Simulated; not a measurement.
Program: an electronic-structure code. Geometries: PBE0-D4/def2-TZVP. ΔE: electronic, gas phase. CBS: MP2 limit from def2 TZ/QZ plus the TZ coupled-cluster correction, frozen cores. This one scheme is used for every species. DFT in def2-TZVPP. For Ge outer-core shells are correlated without core-valence functions, which leaves a few kJ/mol of doubt a bond. Scalar relativity is left out up to krypton. One conformer a species, not always the lowest.

`C[NH][GeH]([OH])[Cl]` + `CCl` → `[OH][GeH]([Cl])[CH2]Cl` + CH₃NH₂  (formal exchange of groups at a Ge–N bond)

```json
{"level": "PBE-D4", "ΔE (kJ/mol)": "31.2"}
{"level": "HF/def2-TZVPP", "ΔE (kJ/mol)": "43.9"}
{"level": "SCS-MP2/def2-QZVPP", "ΔE (kJ/mol)": "39.0"}
{"level": "CCSD/CBS(def2)", "ΔE (kJ/mol)": "37.0"}
```

Task: What does CCSD(T)/CBS give? (An estimate is asked.)

Result: The calculation gave: +36.6 kJ/mol. The listed levels differ from it by -5.4, 7.3, 2.4, 0.4 kJ/mol.

Largest T1 diagnostic among the species: 0.011.

In def2-TZVPP, CCSD(T) changes the Hartree–Fock value by −6.3 kJ/mol (the triples alone add −0.5 kJ/mol) and MP2 changes it by −5.6 kJ/mol.

CCSD(T)/CBS has its own doubt, a few kJ/mol and more with outer-core shells, so smaller differences from it don't rank the levels.

Wall-clock times of runs on species here (5 to 11 atoms): PBE-D4/def2-TZVPP single point (4 runs), 1.1 to 4.7 s each on 2 to 4 threads; CCSD(T)/def2-QZVPP single point, 28 s on 2 threads. They ran on AMD EPYC 7R13 or Arm Neoverse V1 (where recorded). Some hosts were shared, so the times are rough. The program was a development build.
